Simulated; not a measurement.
Species: Al2+. Configuration: [Ne] 4s1 (not the ground configuration). Calculated with a radial shooting solver on a logarithmic mesh with Libxc functionals: non-relativistic Kohn-Sham, r2SCAN, spin-polarised, spherical densities, point nucleus; open shells are filled with parallel spins first; meta-GGA in the generalised Kohn-Sham scheme.

Normalised radial functions P(r) = r R(r), r in bohr:

r          1s up    2s up    3s up
0.00386   0.3331   0.0869   0.0291
0.005713  0.4812   0.1255   0.0420
0.008455  0.6873   0.1792   0.0600
0.01251   0.9650   0.2512   0.0840
0.01867   1.3292   0.3447   0.1153
0.02763   1.7520   0.4506   0.1506
0.04088   2.1857   0.5509   0.1839
0.06051   2.5154   0.6026   0.2002
0.08955   2.5731   0.5336   0.1750
0.1325    2.2170   0.2612   0.0799
0.1961    1.4883  -0.2454  -0.0939
0.2926    0.6836  -0.8738  -0.2972
0.433     0.1909  -1.2805  -0.3809
0.6408    0.0253  -1.2029  -0.1998
0.9484    0.0012  -0.7285   0.2359
1.404     0.0000  -0.2563   0.6696
2.077     0.0000  -0.0431   0.7291
3.074     0.0000  -0.0024   0.4166
4.586     0.0000  0.0000   0.1504
6.787     0.0000  0.0000   0.0193
10.04     0.0000  0.0000   0.0006
14.86     0.0000  0.0000   0.0000

1s up: eigenvalue -1546.1 eV, 0 radial nodes, <r> = 0.120 bohr, 90 % of the charge inside 0.215 bohr. 2s up: eigenvalue -138.54 eV, 1 radial node at r = 0.165 bohr, <r> = 0.623 bohr, 90 % of the charge inside 0.984 bohr. 3s up (empty): eigenvalue -24.495 eV, 2 radial nodes at r = 0.162, 0.781 bohr, <r> = 2.13 bohr, 90 % of the charge inside 3.30 bohr.

Time and hardware: the run behind this took 0.15 s of wall time on one thread (processor not recorded).
